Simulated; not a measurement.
`F[SiH2]/N=[CH]/[GaH2]` + H₂Se → `[GaH2][SeH]` + `C=N[SiH2]F`  (ligand exchange at a Ga–C bond)

Computed with an electronic-structure code on PBE0-D4/def2-TZVP structures; ΔE is electronic, products minus reactants. CBS: MP2 limit from def2 TZ/QZ plus the TZ coupled-cluster correction, frozen cores. DFT in def2-TZVPP. For Ga, Se outer-core shells are correlated without core-valence functions, which leaves a few kJ/mol of doubt a bond. Scalar relativity is left out up to krypton. Each species was taken in one conformer, which may not be the lowest. Close contacts that the SMILES don't draw, and that count in the energies: Ga···N 2.25 Å in `F[SiH2]/N=[CH]/[GaH2]`.

`F[SiH2]/N=[CH]/[GaH2]`:

Z-matrix (Å, degrees):
```
Si
N 1 1.727
F 1 1.599 2 111.5
H 1 1.477 2 107.9 3 -118.9
H 1 1.477 2 108.0 3 118.9
Ga 2 2.248 1 164.7 3 179.9
C 2 1.278 1 134.9 3 -0.0
H 6 1.560 2 109.3 1 71.6
H 6 1.560 2 109.3 1 -71.5
H 7 1.098 2 122.6 1 -0.0
```

H₂Se:

Z-matrix (Å, degrees):
```
Se
H 1 1.467
H 1 1.467 2 91.2
```

`[GaH2][SeH]`:

```xyz
5

Ga   -0.327    0.458   -0.457
Se    1.373   -0.902    0.349
H    -1.645    0.567    0.371
H    -0.016    1.179   -1.804
H     0.615   -1.302    1.541
```

`C=N[SiH2]F`:

```xyz
8

C     0.769   -1.317   -0.152
N    -0.336   -0.742    0.013
Si   -0.691    0.933    0.126
F     0.606    1.868   -0.001
H     1.728   -0.790   -0.253
H     0.819   -2.411   -0.203
H    -1.603    1.279   -0.985
H    -1.292    1.180    1.454
```

| level | ΔE (eV) |
| --- | --- |
| PBE0-D4 | -1.39 |
| ωB97X-V | -1.36 |
| B2PLYP | -1.40 |
| PBE0 | -1.42 |
| MP2/def2-TZVPP | -1.35 |
| SCS-MP2/def2-TZVPP | -1.36 |
| CCSD/def2-TZVPP | -1.36 |
| SCS-MP2/def2-QZVPP | -1.37 |

Q: What does CCSD(T)/CBS give? (An estimate is asked.)

A: the program gave: -1.34 eV. The listed levels differ from it by -0.05, -0.02, -0.06, -0.08, -0.01, -0.02, -0.02, -0.03 eV.

Largest T1 diagnostic among the species: 0.015.

In def2-TZVPP, CCSD(T) changes the Hartree–Fock value by +0.24 eV (the triples alone add +0.03 eV) and MP2 changes it by +0.21 eV. The D4 term adds +0.05 eV with B3LYP and +0.03 eV with PBE0; it sums over pairs of atoms, weighted by their polarisabilities, and B3LYP, whose exchange is more repulsive, gets the larger term.

B3LYP here is the variant with VWN-RPA as its local correlation; programs differ in this.

CCSD(T)/CBS has its own doubt, a few kJ/mol and more with outer-core shells, so smaller differences from it don't rank the levels.

Wall times of runs on species here (3 to 10 atoms): PBE0-D4/def2-TZVPP single point (4 runs), 0.56 to 3.5 s each on 2 to 4 threads; wB97X-V/def2-TZVPP single point (4 runs), 1.3 to 8 s each on 2 to 4 threads; CCSD(T)/def2-QZVPP single point, 7.5 s on 2 threads; PBE0-D4/def2-TZVP relaxation (4 runs), 3.7 to 35 s each on 2 to 4 threads; CCSD(T)/def2-TZVPP single point (4 runs), 1.4 s to 2.7 min each on 2 to 4 threads; PBE0-D4/def2-TZVP vibrational analysis (3 runs), 4.5 to 81 s each on 2 threads. They ran on various AMD EPYC and Arm Neoverse processors (where recorded). Some hosts were shared, so the times are rough. The program was a development build.
